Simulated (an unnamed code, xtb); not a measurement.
**CH5FSi2: which of two isomers lies lower**

Structure a is `F[Si]C[SiH3]`, a singlet and structure b is `F[SiH2]C=[SiH2]`, a singlet. Both are isolated molecules in the gas phase, relaxed with B3LYP-D3(BJ)/def2-SVP; the shapes shown needn't be the lowest conformers.

a (Å):

| atom | x (Å) | y (Å) | z (Å) |
| --- | --- | --- | --- |
| C | -1.7625 | -0.9542 | -0.2106 |
| F | -2.8356 | 1.4073 | 0.4830 |
| Si | -1.7255 | 0.3793 | 1.1431 |
| Si | -1.3600 | -0.2946 | -1.9440 |
| H | -1.0713 | -1.7736 | 0.0522 |
| H | -2.7862 | -1.3747 | -0.2590 |
| H | -0.9732 | -1.4065 | -2.8608 |
| H | -2.5347 | 0.4225 | -2.5094 |
| H | -0.2125 | 0.6608 | -1.8703 |

b (Å):

```yaml
atoms:
  - { symbol: C, position_ang: [-2.0812, -0.5284, -1.2774] }
  - { symbol: F, position_ang: [0.0234, -2.1957, -0.2580] }
  - { symbol: Si, position_ang: [-3.2619, 0.3739, -0.4224] }
  - { symbol: Si, position_ang: [-1.5324, -2.2045, -0.7631] }
  - { symbol: H, position_ang: [-1.6433, -0.0793, -2.1773] }
  - { symbol: H, position_ang: [-3.9132, -0.1478, 0.8024] }
  - { symbol: H, position_ang: [-3.7440, 1.7130, -0.8419] }
  - { symbol: H, position_ang: [-2.3671, -2.6726, 0.3777] }
  - { symbol: H, position_ang: [-1.5854, -3.1774, -1.8890] }
```

Question: Estimate which is lower in electronic energy at CCSD(T)/def2-SVP + ΔMP2/def2-TZVPP, and by roughly how much.

Answer: The CCSD(T)/def2-SVP + ΔMP2/def2-TZVPP calculation puts structure a lower, by 0.087 eV.

Level by level:

```csv
level,geometry,E(b) − E(a) (eV),departure from the last row (eV),"job, with rough time for the two"
B3LYP-D3(BJ)/def2-SVP,B3LYP-D3(BJ)/def2-SVP,+0.196,+0.109,"optimisation, 2.6 min"
HF/def2-SVP,B3LYP-D3(BJ)/def2-SVP,+0.217,+0.130,part of the CCSD(T) run
MP2/def2-SVP,B3LYP-D3(BJ)/def2-SVP,+0.068,−0.019,part of the CCSD(T) run
CCSD(T)/def2-SVP,B3LYP-D3(BJ)/def2-SVP,+0.172,+0.084,single point
CCSD(T)/def2-SVP + ΔMP2/def2-TZVPP,B3LYP-D3(BJ)/def2-SVP,+0.087,,"single point, 32 s"
```

As drawn, b has 1 C=Si, 1 Si–H in place of 1 C–Si, 1 C–H.

The levels shown agree on the order. The largest departure from CCSD(T)/def2-SVP + ΔMP2/def2-TZVPP is that of HF/def2-SVP, 0.130 eV. Levels run at GFN2-xTB geometries aren't shown. The last row adds to CCSD(T) the change of the MP2 difference between the two basis sets, here −0.084 eV.

With harmonic frequencies from B3LYP-D3(BJ)/def2-SVP (ideal gas, rigid rotor, one conformer each, 298.15 K, 1 atm): on the last row, ΔE + ΔZPE = +0.050 eV. A mode under 50 cm⁻¹ makes harmonic enthalpies and free energies unreliable, so none is given.

The correlated steps freeze 12 core orbitals. Run with the unnamed code; the last row on 1 thread of Intel(R) Xeon(R) Platinum 8488C (Sapphire Rapids) on a shared host.

Time and hardware: 14 timed runs behind this (inputs of 9 atoms), on one thread of Intel Xeon Platinum 8488C (Sapphire Rapids). The machines were shared, so the times are rough. The unnamed code was a development build.
